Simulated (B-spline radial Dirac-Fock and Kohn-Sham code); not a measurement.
# Rn²⁹⁺: scattering cross sections and density moments

System: the Rn²⁹⁺ ion in the configuration [Kr] 4d10 4f11.

Input file task.json (cfg lists n, l and occupation; rrms is the nuclear radius in fm):

```json
{"items": [{
  "Z": 86,
  "q": 29,
  "cfg": [[1, 0, 2], [2, 0, 2], [2, 1, 6], [3, 0, 2], [3, 1, 6], [3, 2, 10], [4, 0, 2], [4, 1, 6], [4, 2, 10], [4, 3, 11]],
  "A": 222,
  "rrms": 5.6915,
  "do": ["scatter"],
  "s": [0.0, 0.06, 0.07, 0.08, 0.1, 0.12, 0.15, 0.18, 0.22, 0.27, 0.33, 0.41, 0.5, 0.6, 0.74, 0.9, 1.1, 1.34, 1.64, 2.0, 2.44, 2.97, 3.63],
  "pz": [0, 0.1, 0.2, 0.3, 0.4, 0.5, 0.6, 0.8, 1.0, 1.2, 1.4, 1.6, 1.8, 2.0, 2.5, 3.0, 4.0, 5.0, 7.0, 10.0, 15.0, 20.0, 30.0, 40.0, 60.0, 100.0],
  "hv_scatter": [1000, 5000, 10000, 17479.3, 30000, 100000, 200000, 1000000]
}]}
```

Command: `python xray_run.py task.json out`

The computed values come from a radial finite-basis atomic code: configuration-average Dirac-Fock orbitals.

```
Sum of ⟨r⟩                          : 14.14 bohr
Sum of ⟨r²⟩                         : 5.185 bohr²
Sum of ⟨1/r⟩                        : 665.65 per bohr
Langevin diamagnetic susceptibility : -4.11 × 10⁻⁶ cm³/mol
Lamb shielding (α²/3)Σ⟨1/r⟩         : 11820 ppm
```

Coherent scattering is the Thomson cross section weighted by f₀², without anomalous dispersion; incoherent scattering is Klein-Nishina weighted by S. The Lamb formula is the non-relativistic shielding expression. Electron correlation is left out. A dash stands where the photon energy is too low for the impulse approximation behind that column.

| hν (keV) | coherent (b) | incoherent (b) | incoherent per electron (b) |
| --- | --- | --- | --- |
| 1 | 2152 | – | – |
| 5 | 1947 | – | – |
| 10 | 1489 | 4.274 | 0.0750 |
| 17.4793 | 911.3 | 8.665 | 0.152 |
| 30 | 476.1 | 13.99 | 0.245 |
| 100 | 77.82 | 21.55 | 0.378 |
| 200 | 23.26 | 20.54 | 0.360 |
| 1000 | 1.133 | 11.85 | 0.208 |

Incoherent scattering overtakes coherent scattering between 200 and 1000 keV.
